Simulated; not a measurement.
Values are calculated unless marked as measured or tabulated.
Removal energies from the rutherfordium ion Rf8+, [Hg] 5f(5/2: 6, 7/2: 5) 6p(1/2: 2, 3/2: 3), by Delta-SCF beside the eigenvalue of the level emptied. Code: a radial shooting solver on a logarithmic mesh with Libxc functionals. Model: Dirac Kohn-Sham, relativistic LDA (MacDonald-Vosko exchange, VWN5 correlation), spin-unpolarised, spherical densities, finite nucleus; Fermi nuclear charge, rms radius of each element as measured or else 0.836 A^(1/3) + 0.57 fm. Sub-shells are occupied by j as written (lower j first in brackets).

| removed from | final configuration | Delta-SCF (eV) | -eigenvalue (eV) |
|---|---|---|---|
| 6p3/2 | [Hg] 5f(5/2: 6, 7/2: 5) 6p(1/2: 2, 3/2: 2) | 141.01 | 132.81 |
| 5f7/2 | [Hg] 5f(5/2: 6, 7/2: 4) 6p(1/2: 2, 3/2: 3) | 144.24 | 132.97 |
| 5f5/2 | [Hg] 5f(5/2: 5, 7/2: 5) 6p(1/2: 2, 3/2: 3) | 147.85 | 136.45 |
| 6p1/2 | [Hg] 5f(5/2: 6, 7/2: 5) 6p(1/2: 1, 3/2: 3) | 168.18 | 158.95 |

Cost: 5 timed runs behind this took 0.38 to 0.39 s of wall time each (median 0.38 s), on one thread (processor not recorded).
